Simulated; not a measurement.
Born–Oppenheimer molecular dynamics of C3H8BClFN (15 atoms, charge 0, multiplicity 1). It starts from a relaxed structure.

Method: RKS PBE0-D4/STO-3G.

```
ensemble        : NVT, Nosé–Hoover chain
time step       : 0.5 fs
steps asked     : 313
set temperature : 1000 K
thermostat      : time constant 50 fs, chain length 5
seed            : 712256
```

Frames 1 fs apart, positions in Å.

Velocities at 40 fs (Å/ps):

```
C 11.09 -3.93 -3.44
N -2.21 -0.24 7.42
C -2.62 3.93 -1.36
F -0.67 2.15 1.67
B -1.10 -20.01 -9.21
C -7.83 -3.03 1.09
Cl 2.23 2.00 0.17
H 2.38 -21.98 -40.72
H -44.67 53.38 6.09
H -33.28 35.85 21.23
H -3.77 17.59 -8.58
H -21.96 -20.94 11.86
H 26.90 10.51 16.15
H 26.24 37.12 10.93
H 17.04 31.48 -14.67
```

```xyz
15
Properties=species:S:1:pos:R:3 time_fs=40 energy_less_start_eV=0.613 T=794
C -0.582 -1.866 -0.398
N 0.697 -0.960 -0.309
C 0.499 0.399 -0.925
F -0.145 0.260 -2.175
B -0.404 1.194 0.110
C 0.062 1.218 1.584
Cl 0.916 2.749 1.038
H -0.269 -2.773 -0.832
H -1.451 -1.517 -0.989
H -0.963 -2.122 0.598
H 1.377 -1.478 -0.941
H 1.527 0.882 -0.929
H -1.295 1.788 -0.288
H -0.634 1.351 2.395
H 0.772 0.432 1.808
15
Properties=species:S:1:pos:R:3 time_fs=41 energy_less_start_eV=0.623 T=801
C -0.571 -1.869 -0.401
N 0.695 -0.960 -0.302
C 0.496 0.403 -0.926
F -0.146 0.263 -2.173
B -0.404 1.174 0.101
C 0.054 1.214 1.585
Cl 0.919 2.751 1.038
H -0.265 -2.802 -0.876
H -1.492 -1.462 -0.982
H -0.995 -2.085 0.620
H 1.373 -1.459 -0.949
H 1.503 0.860 -0.921
H -1.273 1.801 -0.272
H -0.611 1.391 2.409
H 0.794 0.462 1.796
15
Properties=species:S:1:pos:R:3 time_fs=42 energy_less_start_eV=0.827 T=692
C -0.560 -1.871 -0.404
N 0.692 -0.962 -0.294
C 0.492 0.406 -0.927
F -0.146 0.265 -2.171
B -0.405 1.155 0.092
C 0.046 1.210 1.585
Cl 0.921 2.753 1.039
H -0.261 -2.836 -0.920
H -1.513 -1.409 -0.969
H -1.020 -2.046 0.636
H 1.367 -1.439 -0.956
H 1.484 0.837 -0.920
H -1.264 1.817 -0.258
H -0.592 1.437 2.432
H 0.824 0.487 1.787
15
Properties=species:S:1:pos:R:3 time_fs=43 energy_less_start_eV=1.048 T=571
C -0.552 -1.872 -0.407
N 0.689 -0.965 -0.287
C 0.487 0.407 -0.928
F -0.146 0.268 -2.170
B -0.405 1.137 0.084
C 0.038 1.206 1.584
Cl 0.924 2.756 1.039
H -0.263 -2.861 -0.957
H -1.507 -1.364 -0.950
H -1.034 -2.010 0.640
H 1.363 -1.418 -0.963
H 1.476 0.820 -0.925
H -1.266 1.837 -0.246
H -0.578 1.485 2.457
H 0.859 0.507 1.784
15
Properties=species:S:1:pos:R:3 time_fs=44 energy_less_start_eV=1.153 T=516
C -0.546 -1.873 -0.411
N 0.686 -0.969 -0.281
C 0.479 0.406 -0.928
F -0.145 0.271 -2.169
B -0.406 1.122 0.077
C 0.030 1.201 1.583
Cl 0.926 2.758 1.039
H -0.273 -2.869 -0.980
H -1.473 -1.330 -0.924
H -1.033 -1.978 0.630
H 1.359 -1.399 -0.968
H 1.483 0.810 -0.937
H -1.276 1.854 -0.237
H -0.565 1.531 2.480
H 0.893 0.524 1.788
15
Properties=species:S:1:pos:R:3 time_fs=45 energy_less_start_eV=1.150 T=524
C -0.542 -1.873 -0.415
N 0.683 -0.974 -0.274
C 0.471 0.403 -0.929
F -0.145 0.274 -2.169
B -0.409 1.109 0.071
C 0.022 1.197 1.583
Cl 0.929 2.761 1.040
H -0.292 -2.857 -0.987
H -1.415 -1.308 -0.897
H -1.019 -1.954 0.608
H 1.359 -1.384 -0.972
H 1.502 0.807 -0.955
H -1.288 1.865 -0.228
H -0.549 1.570 2.494
H 0.920 0.542 1.796
15
Properties=species:S:1:pos:R:3 time_fs=46 energy_less_start_eV=1.159 T=526
C -0.540 -1.872 -0.419
N 0.681 -0.979 -0.268
C 0.463 0.398 -0.930
F -0.144 0.277 -2.169
B -0.413 1.100 0.068
C 0.016 1.192 1.583
Cl 0.931 2.764 1.040
H -0.318 -2.828 -0.979
H -1.342 -1.294 -0.876
H -0.995 -1.942 0.580
H 1.361 -1.374 -0.975
H 1.522 0.806 -0.976
H -1.300 1.867 -0.221
H -0.531 1.599 2.497
H 0.934 0.562 1.810
15
Properties=species:S:1:pos:R:3 time_fs=47 energy_less_start_eV=1.269 T=469
C -0.537 -1.871 -0.423
N 0.680 -0.985 -0.263
C 0.455 0.391 -0.930
F -0.143 0.281 -2.170
B -0.419 1.096 0.067
C 0.012 1.188 1.584
Cl 0.934 2.766 1.040
H -0.350 -2.789 -0.962
H -1.271 -1.280 -0.868
H -0.965 -1.942 0.556
H 1.365 -1.369 -0.975
H 1.536 0.805 -1.000
H -1.309 1.856 -0.214
H -0.512 1.617 2.487
H 0.934 0.583 1.827
15
Properties=species:S:1:pos:R:3 time_fs=48 energy_less_start_eV=1.365 T=420
C -0.534 -1.868 -0.426
N 0.680 -0.991 -0.259
C 0.450 0.383 -0.931
F -0.142 0.284 -2.171
B -0.428 1.095 0.068
C 0.009 1.184 1.585
Cl 0.936 2.769 1.040
H -0.382 -2.757 -0.943
H -1.218 -1.258 -0.882
H -0.936 -1.957 0.545
H 1.371 -1.370 -0.971
H 1.536 0.801 -1.023
H -1.316 1.835 -0.208
H -0.494 1.623 2.467
H 0.921 0.604 1.847
15
Properties=species:S:1:pos:R:3 time_fs=49 energy_less_start_eV=1.258 T=489
C -0.530 -1.864 -0.427
N 0.681 -0.997 -0.256
C 0.446 0.374 -0.932
F -0.142 0.287 -2.173
B -0.437 1.097 0.072
C 0.008 1.181 1.587
Cl 0.939 2.772 1.040
H -0.410 -2.746 -0.935
H -1.191 -1.221 -0.920
H -0.912 -1.985 0.553
H 1.377 -1.377 -0.963
H 1.520 0.795 -1.044
H -1.324 1.805 -0.205
H -0.483 1.621 2.445
H 0.899 0.620 1.871
15
Properties=species:S:1:pos:R:3 time_fs=50 energy_less_start_eV=1.038 T=626
C -0.525 -1.857 -0.428
N 0.684 -1.003 -0.253
C 0.444 0.364 -0.933
F -0.141 0.290 -2.176
B -0.448 1.103 0.077
C 0.009 1.178 1.587
Cl 0.941 2.775 1.040
H -0.432 -2.764 -0.942
H -1.185 -1.179 -0.974
H -0.897 -2.022 0.576
H 1.385 -1.389 -0.950
H 1.492 0.785 -1.061
H -1.336 1.771 -0.204
H -0.484 1.614 2.427
H 0.876 0.626 1.898
15
Properties=species:S:1:pos:R:3 time_fs=51 energy_less_start_eV=0.944 T=691
C -0.521 -1.847 -0.427
N 0.689 -1.010 -0.252
C 0.443 0.354 -0.933
F -0.141 0.293 -2.179
B -0.458 1.111 0.086
C 0.011 1.177 1.587
Cl 0.943 2.778 1.040
H -0.448 -2.800 -0.960
H -1.191 -1.142 -1.031
H -0.888 -2.063 0.604
H 1.395 -1.407 -0.932
H 1.457 0.776 -1.074
H -1.358 1.737 -0.208
H -0.501 1.605 2.418
H 0.857 0.619 1.930
```

Of the whole run (156 fs, mean temperature of the second half 831 K): The conserved energy stayed within 1.2 meV per atom of its start (net change 0.57 meV per atom), so the integration is sound. The mean temperature of the second half is 17 % below the set value. A run of 0.16 ps of so small a system gives no equilibrium averages. Limits of this set-up: minimal basis.

Run time: 18 min on 1 thread of Arm Neoverse V2 (shared host), peak memory 0.13 GiB.
